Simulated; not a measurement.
Spin polarisation of the 5f9 shell in the berkelium ion Bk+. Start: [Rn] 5f(up 4.5, down 4.5) 7s(up 0.5, down 0.5); electrons of 5f are moved from spin down to spin up, other shells keep equal spins. All-electron calculation, scalar-relativistic Kohn-Sham, BLYP, spin-polarised, spherical densities, finite nucleus; Fermi nuclear charge, rms radius of each element as measured or else 0.836 A^(1/3) + 0.57 fm. Program: a radial shooting solver on a logarithmic mesh with Libxc functionals.

| moment (Bohr magnetons) | E - E(0) (eV) | e(5f up) (eV) | e(5f down) (eV) | 7s down minus up (eV) | 6p down minus up (eV) |
|---|---|---|---|---|---|
| 0 | 0.000 | -9.913 | -9.913 | 0.000 | 0.000 |
| 1 | -0.134 | -10.171 | -9.635 | 0.057 | 0.363 |
| 2 | -0.536 | -10.408 | -9.337 | 0.114 | 0.725 |
| 3 | -1.205 | -10.623 | -9.020 | 0.172 | 1.086 |
| 4 | -2.139 | -10.815 | -8.684 | 0.230 | 1.445 |
| 5 | -3.336 | -10.982 | -8.329 | 0.288 | 1.801 |

At moment 5 the spin-polarisation energy is -3.336 eV and the 5f exchange splitting 2.654 eV, that is 0.531 eV per Bohr magneton; E = -I m^2/4 would give I = 0.534 eV.

Cost: 6 timed runs behind this took 0.46 to 0.48 s of wall time each (median 0.47 s), on one thread (processor not recorded).
